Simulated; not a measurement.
Task: The table gives one normalised radial function P(r) = r R(r) of Pa in [Rn] 5f2 6d0.5 7s2 7p0.5 (r in bohr). Method: scalar-relativistic Kohn-Sham, LDA (Slater exchange, Perdew-Wang correlation), spin-polarised, spherical densities, point nucleus; open shells are filled with parallel spins first (spin-orbit coupling, left out, can overturn this in heavy ions); computed with a radial shooting solver on a logarithmic mesh with Libxc functionals.

r	P
0.00107	0.0225
0.001757	0.0300
0.002885	0.0379
0.004738	0.0429
0.00778	0.0387
0.01278	0.0160
0.02098	-0.0276
0.03445	-0.0640
0.05703	-0.0246
0.09365	0.0792
0.1538	0.0272
0.2525	-0.1265
0.4147	0.0846
0.681	0.1032
1.118	-0.2727
1.836	0.0315
3.016	0.5431
4.952	0.4334
8.197	0.1052
13.46	0.0061

Which n and l does it have? It may be an empty orbital.

Result: n = 7, l = 0: the number of nodes gives n - l - 1 = 6, the rise at small r (about r^(l+1), flatter next to the nucleus through relativity) gives l, and the extent must fit the shell. The curve is that of 7s down; the table hardly tells the two spins apart. 7s down: eigenvalue -4.643 eV, 6 radial nodes at r = 0.0157, 0.0643, 0.165, 0.363, 0.774, 1.79 bohr, <r> = 4.06 bohr, 90 % of the charge inside 5.93 bohr.

Run time: the calculation behind this needed 0.38 s of wall time on one thread (processor not recorded).
